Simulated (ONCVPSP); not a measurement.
# PBE ONCV dataset for astatine, scalar-relativistic all-electron reference.

* Element: astatine (At)
* Generator: ONCVPSP 4.0.1
* Type: optimised norm-conserving Vanderbilt (ONCV)
* Functional: PBE
* Relativity: scalar-relativistic
* Frozen core: [Xe] 4f14
* Valence charge: 17
* Reference configuration: 5d10 6s1 6p6
* Partial waves: 6s: rc 1.35 bohr, ncon 4, nbas 7, qcut 4.6 1/bohr, 2 projectors, debl 3.3 Ha; 6p: rc 2.15 bohr, ncon 4, nbas 8, qcut 4.6 1/bohr, 2 projectors, debl 1.3 Ha; 5d: rc 1.75 bohr, ncon 5, nbas 9, qcut 7.1 1/bohr, 2 projectors, debl 1.6 Ha
* Local potential: polynomial inside 1.00 bohr (lpopt 2, dvloc0 -1 Ha)
* Core correction: Teter function, fcfact 3.75, rcfact 1.65

All-electron outer shells of the reference configuration (PBE, scalar-relativistic, ld1.x):

```tsv
shell	level (eV)	outermost node (bohr)	outermost maximum (bohr)
5s	-188.21	0.43	0.74
5p	-118.49	0.46	0.82
5d	-41.17	0.49	0.96
6s	-20.31	0.93	1.70
6p	-7.29	1.07	2.16
```

Q: Does this generation succeed?

A: No. ONCVPSP 4.0.1 stopped with "optimize: ERROR ps0norm > uunorm, code will stop": the continuity conditions at rc already need more norm inside rc than the all-electron wave has, so norm conservation cannot be met. It happened in the s channel.

The ONCVPSP run behind this lasted 0.26 s of wall time on one thread (processor not recorded).
